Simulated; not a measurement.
Born–Oppenheimer molecular dynamics of BCl2H4N (8 atoms, charge 0, multiplicity 1). It starts at the highest image of a converged band, a first-order saddle point between two minima.

Theory: RKS revPBE-D4/def2-SVP.

```yaml
ensemble: NVE (velocity Verlet)
time_step: 0.5 fs
steps_asked: 200
starting_velocities_drawn_for: 300 K
seed: 5405
```

First frame:

```xyz
8
Properties=species:S:1:pos:R:3
B -0.092 0.258 0.235
N -0.066 0.104 1.785
H -0.849 -0.411 2.200
H 0.837 -0.150 2.197
Cl 1.517 0.035 -0.564
Cl -1.563 -0.439 -0.559
H -0.315 1.704 0.234
H -0.260 1.353 1.203
```

(1) What does the run give?

(2) What happens to the structure?

(3) How do temperature and energy run in time?

Results:

(1) All steps were run.

| Item | Value |
| --- | --- |
| steps done | 200 |
| time covered | 100 fs |
| mean temperature over the second half | 1322 K |
| spread of the potential energy over the second half | 29.5 meV per atom |
| mean potential energy of the second half above the start | -99.2 meV per atom |

The conserved energy stayed within 0.44 meV per atom of its start (net change -0.18 meV per atom), so the integration is sound. The kinetic energy rose, since the run started high on the potential surface and went downhill. It ends in pieces (BCl2H + H3N), so much of that is their flight and rotation, not heat. A run of 0.1 ps of so small a system gives no equilibrium averages. The orbitals stay closed-shell, which can raise the energy where a bond breaks towards radicals; this wasn't checked here.

(2) Between its relaxed ends the band would form B1–H7, N2–H8 and break H7–H8. These pairs go: B1–H7 1.46 → 1.13 Å, N2–H8 1.39 → 1.03 Å, H7–H8 1.03 → 3.19 Å. In the last frame they stand as after the step (other bonds may differ from the relaxed reactants and products). Also parted: B1–N2 1.56 → 2.15 Å. It ends as BCl2H + H3N. Pairs count as bonded within 1.25 times the sum of covalent radii (0.12 Å more for H–H). Another seed would give other details.

(3) 
```csv
time (fs),T (K),potential energy less start (eV),conserved less start (meV/atom)
0,300,0.000,0.00
5,161,0.108,0.06
10,480,-0.139,0.10
15,1484,-0.921,-0.38
20,1635,-1.036,-0.11
25,1628,-1.029,0.11
30,1122,-0.636,0.24
35,970,-0.520,-0.07
40,535,-0.182,0.00
45,905,-0.471,-0.24
50,929,-0.487,0.10
55,1541,-0.965,-0.30
60,1662,-1.058,-0.19
65,1272,-0.754,-0.08
70,1116,-0.633,0.01
75,1012,-0.554,-0.19
80,1615,-1.021,-0.13
85,1673,-1.065,-0.01
90,1473,-0.910,-0.08
95,1209,-0.708,-0.37
100,875,-0.447,-0.18
```

The run took 3.5 min on 2 threads of Arm Neoverse V2 (shared host), peak memory 0.11 GiB.
